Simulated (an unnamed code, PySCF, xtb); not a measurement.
Stretching the O5–H6 bond in FGaH4O (SMILES O.[F][GaH2]) (multiplicity 1 held, fragments rigid). Energies count from the point at 0.974 Å.
Geometry at that point (charge 0, multiplicity 1):
```tsv
atom	x (Å)	y (Å)	z (Å)
Ga	0.3546	-0.4193	-0.0457
H	0.6278	-1.1926	1.2783
H	1.2666	-0.1870	-1.2956
F	-1.4140	-0.2832	-0.4327
O	0.0384	1.6280	0.6115
H	-0.9085	1.5997	0.3859
H	0.4416	2.3020	0.0500
```

```tsv
level	energy at R = 3.116 Å (eV)	cost
GFN2-xTB	5.117	-
R-HF/3-21G	9.357	-
U-HF/LANL2DZ	4.044	-
R-HF/cc-pVTZ	9.196	-
R-PBE/cc-pVTZ	6.217	×1
U-PBE/cc-pVTZ	5.270	-
R-r2SCAN/cc-pVTZ	6.720	×2
U-r2SCAN/cc-pVTZ	5.379	-
R-B3LYP/LANL2DZ	6.639	-
U-B3LYP/LANL2DZ	5.306	-
R-B3LYP/cc-pVTZ	6.900	×0.5
R-wB97X-V/cc-pVTZ	7.869	×1
R-MP2/cc-pVTZ	6.868	-
R-SCS-MP2/cc-pVTZ	6.715	-
R-CCSD(T)/cc-pVTZ	3.021	×6
CASSCF(4,3)/cc-pVTZ	4.877	-
SC-NEVPT2 on CASSCF(4,3)/cc-pVTZ	5.742	-
FIC-NEVPT4(SD) on CASSCF(4,3)/cc-pVTZ	5.675	-
FIC-MRCISD on CASSCF(4,3)/cc-pVTZ	5.537	-
FIC-MRCISD+Q on CASSCF(4,3)/cc-pVTZ	5.641	-
```

The rows run from 3.021 (R-CCSD(T)/cc-pVTZ) to 9.357 eV (R-HF/3-21G). In cc-pVTZ the value moves R-HF 9.196, R-MP2 6.868, R-CCSD(T) 3.021, a shift of -6.175 from R-HF to R-CCSD(T). The R-CCSD(T) value is a failure of the method and not the bond's true energy: on a closed-shell reference its curve turns over at long bonds, and here it lies far below the NEVPT and MRCI rows (5.537 to 5.742 eV). The 4 R-functionals in cc-pVTZ without D3 or D4 span 1.652, from R-PBE to R-wB97X-V.

Restricted levels (R-, RO-) in cc, def2 and unpolarised 6-31G sets keep to the state of the molecule at rest. U- levels take the lowest unrestricted solution at each point, which mixes spins at long bonds. Active spaces are followed from a long bond inwards. Curves can end on different states.

Cores are frozen in the correlated methods. Filled d and f shells under p-block atoms count as core. Rows in 3-21G, LANL2DZ carry no dispersion term and start afresh at each structure; the Pople sets are all-electron and without relativity. LANL2DZ brings its own core potentials from Na on.

Doubts at one or more of the structures used: a restricted determinant that unrestricted orbitals would lower (R-HF/3-21G, R-HF/cc-pVTZ, R-PBE/cc-pVTZ, R-r2SCAN/cc-pVTZ, R-B3LYP/cc-pVTZ, R-wB97X-V/cc-pVTZ, R-MP2/cc-pVTZ, R-SCS-MP2/cc-pVTZ, R-CCSD(T)/cc-pVTZ); a spin-contaminated determinant (U-HF/LANL2DZ, U-PBE/cc-pVTZ, U-r2SCAN/cc-pVTZ, U-B3LYP/LANL2DZ); other coupled-cluster roots lie near (R-CCSD(T)/cc-pVTZ); T1 above 0.05 (R-CCSD(T)/cc-pVTZ); active orbitals that take no part (CASSCF(4,3)/cc-pVTZ, SC-NEVPT2 on CASSCF(4,3)/cc-pVTZ, FIC-NEVPT4(SD) on CASSCF(4,3)/cc-pVTZ, FIC-MRCISD on CASSCF(4,3)/cc-pVTZ, FIC-MRCISD+Q on CASSCF(4,3)/cc-pVTZ).

Codes used: unnamed code (Gaussian orbitals); PySCF for 3-21G rows, LANL2DZ rows; xtb for the GFN methods. Values without a source in brackets are computed. The GFN methods have no spin term and hold the electronic entropy of 300 K.

Costs are rough ratios of core time to R-PBE/cc-pVTZ (about 20 s over the structures, on one shared machine); a dash marks a level with no comparable run of its own.

The unnamed code is a first-principles code.
